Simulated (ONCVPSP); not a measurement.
PBEsol ONCV dataset for tellurium, scalar-relativistic all-electron reference.

ONCVPSP 4.0.1 input, shortened (lines: element, Z, core and valence counts, functional; n l f; lmax; l rc ep ncon nbas qcut; lloc lpopt rc5 dvloc0; l nproj debl; icmod fcfact rcfact), PBEsol, scalar-relativistic:

```
  Te 52.00    6    5  -116133      upf
    1    0    2.00
    2    0    2.00
    2    1    6.00
    3    0    2.00
    3    1    6.00
    3    2   10.00
    4    0    2.00
    4    1    6.00
    4    2   10.00
    5    0    2.00
    5    1    3.50
    2
    0    1.20    0.00    4    9    9.80
    1    1.10    0.00    4    8   12.10
    2    1.15    0.00    3    7   16.30
    2    5    1.15    0.00
    0    3    3.70
    1    2    2.90
    2    0    1.90
    3    4.50    1.20
```

All-electron outer shells of the reference configuration (PBEsol, scalar-relativistic, ld1.x):

| shell | level (eV) | outermost node (bohr) | outermost maximum (bohr) |
| --- | --- | --- | --- |
| 3p | -807.92 | 0.13 | 0.29 |
| 3d | -564.36 | – | 0.24 |
| 4s | -168.49 | 0.38 | 0.70 |
| 4p | -118.58 | 0.38 | 0.74 |
| 4d | -45.92 | 0.36 | 0.81 |
| 5s | -19.19 | 0.91 | 1.77 |
| 5p | -9.71 | 1.00 | 2.14 |

Question: Does this generation succeed?

Answer: No. ONCVPSP 4.0.1 stopped with "test_data: rc < rc(lloc) for l = 1. Not allowed.": the input breaks a rule of the program: no channel may have a smaller radius than the local channel.

Run time: the ONCVPSP run behind this lasted 0.01 s of wall time on one thread (processor not recorded).
